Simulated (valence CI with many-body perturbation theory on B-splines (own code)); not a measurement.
## No LXXXII: key properties

Computed by configuration interaction combined with many-body perturbation theory (CI+MBPT): three valence electrons over a frozen Dirac-Fock core [Ar], a basis of 7 s, 7 p, 8 d, 6 f, 4 g, 1 h functions for each j, with the one-electron correlation potential Σ1 (screened to all orders), the two-electron term Σ2, the three-electron term Σ3, Breit, model QED; selected single and double excitations, second order for the rest, scaled by the run's own slope (own B-spline code, finite nucleus).

No measured spectrum was set against this ion. As an estimate, large intervals hold to a few tenths of a per cent, small ones and those within an open d or f shell to about a per cent. Excitations out of the core, of the other parity, are not computed and may begin above about 359 eV (a cautious bound); beyond it only levels of the ground parity were kept, without lifetimes. Only levels of the ground parity were solved; by the run's estimate the other parity begins above the list, which can be wrong where configurations are misplaced.

Levels are named by their leading jj configuration (3d3/2^4 stands for four electrons in 3d with j = 3/2), which in mixed levels can hold well under half, so a name can repeat and another be missing.

Rates and lifetimes use the calculated energies. Strong lines usually hold to 10 to 20 %, long lifetimes can be off by a factor of two.

(1) What is the ground level?

(2) How well does LS coupling describe the low levels?

(3) What is the ionisation energy?

Results:

(1) (3d3/2^3) J=3/2, composition 44 % 3d3 2D + 37 % 3d3 4F + 13 % 3d3 2P, g = 0.752.

(2) Among the lowest 15 levels the leading LS term, summed over configurations, holds 57 % on average. For single configurations the figures are 57 % in LS and 100 % in jj coupling. Terms mix most in the J = 3/2 level at 327.89 eV, where the leading one holds 38 %.

(3) 11407 eV; NIST lists 11410 ± 160 eV (theoretical).

The run behind this took 13 s (wall time) on one thread of Intel Xeon at 2.3 GHz. The host was shared with other jobs.
